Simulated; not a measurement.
Consider the formal hydrolysis of the Si–Cl bond: `FCO[SiH2]Cl` + H₂O → `O[SiH2]OCF` + HCl.

Program: an electronic-structure code. Geometries: PBE0-D4/def2-TZVP. ΔE: electronic, gas phase. CCSD(T)/CBS is the MP2 limit (def2-TZVPP, def2-QZVPP) plus CCSD(T) − MP2 in def2-TZVPP, frozen cores. This one scheme is used for every species. One conformer a species, not always the lowest.

`FCO[SiH2]Cl`:

Z-matrix (Å, degrees):
```
C
O 1 1.376
F 1 1.374 2 110.4
H 1 1.095 2 111.4 3 -118.9
H 1 1.092 2 108.3 3 117.9
Si 2 1.643 1 126.6 3 58.8
Cl 6 2.052 2 109.7 1 50.7
H 6 1.474 2 105.4 1 168.2
H 6 1.476 2 112.2 1 -68.5
```

H₂O:

Cartesian coordinates in Å:
```
O -0.339 -0.177 0.074
H 0.158 0.400 0.658
H 0.180 -0.222 -0.732
```

`O[SiH2]OCF`:

Cartesian coordinates in Å:
```
O 0.744 -1.046 -1.472
Si -0.305 -1.135 -0.214
O -0.020 0.048 0.905
C 0.000 1.398 0.654
F -1.260 1.848 0.333
H 1.657 -1.294 -1.319
H -0.139 -2.383 0.563
H -1.643 -0.998 -0.820
H 0.652 1.647 -0.192
H 0.314 1.916 1.563
```

HCl:

Cartesian coordinates in Å:
```
Cl -0.174 -0.568 0.236
H 0.174 0.568 -0.236
```

```
             level  ΔE (kJ/mol)
CCSD(T)/def2-TZVPP         -4.3
      HF/CBS(def2)         -8.1
```

What does CCSD(T)/CBS give? (Best estimate.)

Computed: +1.4 kJ/mol. The listed levels differ from it by -5.7, -9.5 kJ/mol.

Largest T1 diagnostic among the species: 0.012.

In def2-TZVPP, CCSD(T) changes the Hartree–Fock value by +3.5 kJ/mol (the triples alone add +1.2 kJ/mol) and MP2 changes it by +7.2 kJ/mol. The D4 term adds +3.3 kJ/mol with B3LYP and +1.8 kJ/mol with PBE0; it sums over pairs of atoms, weighted by their polarisabilities, and B3LYP, whose exchange is more repulsive, gets the larger term.

CCSD(T)/CBS has its own doubt, a few kJ/mol and more with outer-core shells, so smaller differences from it don't rank the levels.

B3LYP here is the variant with VWN-RPA as its local correlation; programs differ in this.

Wall-clock times of runs on species here (2 to 10 atoms): CCSD(T)/def2-QZVPP single point (2 runs), 0.95 to 1.4 s each on 2 threads; PBE0-D4/def2-TZVP vibrational analysis (3 runs), 0.8 s to 1.9 min each on 2 to 4 threads; PBE0-D4/def2-TZVP relaxation (4 runs), 0.65 s to 2.8 min each on 2 to 4 threads; CCSD(T)/def2-TZVPP single point (4 runs), 0.25 s to 3.5 min each on 2 to 4 threads. They ran on Arm Neoverse N1 or Arm Neoverse V1 (where recorded). Some hosts were shared, so the times are rough. The program was a development build.
